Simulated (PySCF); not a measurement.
Ionisation energy of Bk⁹⁵⁺ by level of theory

Bk⁹⁵⁺ 1s2 → Bk⁹⁶⁺ 1s1 [1s1/2^1, M_J = 1/2], as a difference of total energies. Calculation: PySCF 2.14, in an even-tempered Gaussian basis (14 s from 420 bohr⁻², ratio 2.4; 12 p from 540 bohr⁻², ratio 2.4; 3 d from 1700 bohr⁻², ratio 2.6; 3 f from 2500 bohr⁻², ratio 2.6); the two-component X2C-1e Hamiltonian. Correlated levels: nothing frozen; the 26 highest virtual spinors dropped. "Screened" scales the spin-orbit matrix elements by Boettger's factors to mimic the two-electron term; Breit and QED terms are absent.

```tsv
method	ionisation energy (eV)	difference from reference (eV)
GHF (screened spin-orbit)	147399.1	+482.1
GMP2 (screened spin-orbit)	147402.0	+485.0
```

Reference: 146917 ± 5 eV (theoretical estimate listed by NIST; NIST Atomic Spectra Database, ionization energies).

For this ion Breit and QED terms and the two-electron picture change, all absent here, outweigh the correlation shift from GHF to GMP2.
